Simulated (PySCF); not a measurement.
Simulated absorption spectrum

Compound: methyl 2-furoate, C₆H₆O₃.
SMILES: `COC(=O)C1=CC=CO1`

Computed, not measured: TDDFT CAM-B3LYP/def2-SVPD, vertical, gas phase, core orbitals frozen in the response (PySCF 2.14.0, density-fitted response routines). One conformer (not necessarily the lowest) at the GFN2-xTB geometry, without solvent, vibrations or thermal averaging. Torsions of this conformer, `[CH3:1][O:2][C:3](=[O:4])[c:5]1[cH:6][cH:7][cH:8][o:9]1`: C1–O2–C3–O4 0°, O2–C3–C5–C6 180°.

Computed states:

```csv
state,E (eV),f
S1,5.35,0.397
S2,5.40,0.0001
S3,6.50,0.014
S4,6.85,0.0027
S5,7.16,0.031
S6,7.48,0.243
S7,7.57,0.028
S8,7.87,0.0001
```

Each state is given a Gaussian of 0.4 eV full width at half maximum, with ε(max) = 2.175×10⁸ f / Δν̃ (Δν̃ the width in cm⁻¹). The cross-section is σ = 3.8235×10⁻²¹ ε cm², given in Mb (10⁻¹⁸ cm²). The width is an assumption, not a result. The curve ends short of the highest state used, and states not computed would add to its high-energy end.

Question: What does the envelope look like, and where are its maxima?

Answer: 
```
λ (nm)  σ (Mb)
 170.5   38.03
 172.6   22.53
 174.8   12.63
 176.9    7.31
 179.0    4.24
 181.1    2.69
 183.2    2.28
 185.3    2.62
 187.4    3.27
 189.5    3.73
 191.6    3.68
 193.7    3.10
 195.9    2.19
 198.0    1.35
 200.1    0.72
 202.2    0.34
 204.3    0.15
 206.4    0.10
 208.5    0.21
 210.6    0.64
 212.7    1.78
 214.8    4.37
 217.0    9.78
 219.1   18.67
 221.2   31.82
 223.3   48.72
 225.4   67.40
 227.5   84.68
 229.6   97.13
 231.7  102.21
 233.8   99.11
 235.9   88.95
 238.1   73.42
 240.2   56.95
 242.3   41.37
 244.4   28.24
 246.5   18.18
 248.6   11.07
 250.7    6.39
 252.8    3.51
 254.9    1.84
 257.0    0.92
 259.2    0.43
 261.3    0.20
```

Maxima: 232 nm (5.35 eV), ε about 27000, made up of S1 (100%); 190 nm (6.51 eV), ε about 990, made up of S3 (97%) (ε in L mol⁻¹ cm⁻¹; maxima over ε = 5, shares over 10%). At its high-energy end, 7.27 eV, the curve is still rising (ε about 9900, from S5 and S6).

Question: What would ε be at 5.35 eV, the highest of these maxima, with half the width (0.2 eV)?

Answer: About 53400 L mol⁻¹ cm⁻¹ against 26700, a factor of about 2.00; a lone state at its own centre would give exactly 2.

Question: On this curve, what absorbance would a 10⁻⁵ mol/L sample give at 254 nm over a 1 cm path?

Answer: 254 nm is 4.881 eV, where ε is about 640 L mol⁻¹ cm⁻¹, so A = ε c l ≈ 0.0064 (Beer–Lambert, with the gas-phase spectrum and the assumed width).

Time and hardware: the TDDFT CAM-B3LYP/def2-SVPD run behind this (15 atoms in its input) took 85 s of wall time on one thread (processor not recorded).
